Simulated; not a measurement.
Reaction (formal exchange of groups at a B–O bond): `FCOB[SiH3]` + `F[SiH3]` → `F[SiH2]B[SiH3]` + `OCF`

Isolated molecules relaxed with PBE0-D4/def2-TZVP; ΔE leaves out vibrations. CCSD(T)/CBS is the MP2 limit (def2-TZVPP, def2-QZVPP) plus CCSD(T) − MP2 in def2-TZVPP, frozen cores. This one scheme is used for every species. DFT in def2-TZVPP. One conformer a species, not always the lowest.

Q: Is it downhill or uphill in electronic energy at CCSD(T)/CBS, and by how much? (An estimate is asked.)

A: Computed: Uphill: ΔE = +142.8 kJ/mol.

Q: What do these levels give: PBE-D4, BLYP-D4, r2SCAN-D4, B97M-V, PBE0-D4, CAM-B3LYP-D4, revPBE, r2SCAN0, CAM-B3LYP, CCSD(T)/def2-SVP, HF/def2-TZVPP, CCSD(T)/def2-TZVPP? (Estimate.)

A: The calculation gave: PBE-D4 130.4, BLYP-D4 142.7, r2SCAN-D4 139.1, B97M-V 135.6, PBE0-D4 132.6, CAM-B3LYP-D4 149.5, revPBE 124.7, r2SCAN0 139.9, CAM-B3LYP 149.1, CCSD(T)/def2-SVP 162.0, HF/def2-TZVPP 149.0, CCSD(T)/def2-TZVPP 145.8 kJ/mol.

Largest T1 diagnostic among the species: 0.014.

At CCSD(T), def2-SVP lies +19.2 kJ/mol from the extrapolated value and def2-TZVPP +3.0 kJ/mol. Leaving LDA and LC-ωPBE aside and taking each functional with its dispersion term where it has one, the values, not all of them listed here, spread over 19.5 kJ/mol, from revPBE-D4 to CAM-B3LYP-D4. LDA lies +10.9 kJ/mol from PBE without D4. From BLYP to BHLYP (50 % exact exchange), in def2-TZVPP and without D4, ΔE moves by +6.8 kJ/mol.

Wall times of runs on species here (5 to 11 atoms): revPBE-D4/def2-TZVPP single point (4 runs), 0.5 to 2.9 s each; r2SCAN-D4/def2-TZVPP single point (4 runs), 1.4 to 6.5 s each; B97M-V/def2-TZVPP single point (4 runs), 2.7 to 14 s each; PBE0-D4/def2-TZVP vibrational analysis (4 runs), 7.5 s to 2.7 min each. They ran on 2 to 4 threads of Arm Neoverse V2 or virtual AMD Turin (where recorded). Some hosts were shared, so the times are rough. The program was a development build.
